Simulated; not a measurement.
Results of a calculation; reference values are marked as such.
Fm3+, 97 electrons, occupied as [Rn] 5f11. Code: a radial shooting solver on a logarithmic mesh with Libxc functionals. Model: scalar-relativistic Kohn-Sham, PBE, spin-unpolarised, spherical densities, point nucleus.

Normalised radial functions P(r) = r R(r), r in bohr:

```
   r/bohr * 5p, o 6s, + 6p (the largest magnitude, 1.45, reaches the edge; | marks zero, & curves that meet)
 0.001198                             & o
 0.001859                             & o
 0.002887                             +* o
 0.004483                             |& o
 0.006905                             |+o*
  0.01072                             |o+  *
  0.01665                            o|  +   *
  0.02564                         o   |  +     *
  0.03982                          o  | +   *
  0.06182                         * + | o
  0.09599                 *      +    |     o
   0.1479                            &+
   0.2296                     o       |     +         *
   0.3565                            +*     o
   0.5491  *                 +        |        o
   0.8526          *    o             |    +
    1.324          o               *  |                 +
    2.055                      o      *          +
    3.166                            o*  +
    4.916                             &
```

5p: eigenvalue -313.16 eV, 3 radial nodes at r = 0.0534, 0.152, 0.356 bohr, <r> = 0.643 bohr, 90 % of the charge inside 0.912 bohr. 6s: eigenvalue -89.551 eV, 5 radial nodes at r = 0.0131, 0.0550, 0.142, 0.310, 0.661 bohr, <r> = 1.24 bohr, 90 % of the charge inside 1.76 bohr. 6p: eigenvalue -53.063 eV, 4 radial nodes at r = 0.0532, 0.151, 0.342, 0.759 bohr, <r> = 1.55 bohr, 90 % of the charge inside 2.23 bohr.

Time and hardware: the run behind this took 0.21 s of wall time on one thread (processor not recorded).
